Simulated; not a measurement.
The numbers below are computed, except where a source is named.
Question: Ionisation of Fm20+, [Hg], to Fm21+, [Xe] 4f14 5d10 6s1, under several functionals. Scalar-relativistic Kohn-Sham, spin-polarised, spherical densities, finite nucleus; open shells are filled with parallel spins first (spin-orbit coupling, left out, can overturn this in heavy ions); a radial shooting solver on a logarithmic mesh with Libxc functionals. Known Delta-SCF values: PBE 436.09 eV. What does OLYP give, and what is its highest occupied eigenvalue?

Answer: 436.08 eV by Delta-SCF; the 6s eigenvalue is -425.83 eV. NIST: 430 eV (theoretical).

Time and hardware: 16 timed runs behind this needed 0.25 to 0.29 s of wall time each (median 0.27 s), on one thread (processor not recorded).
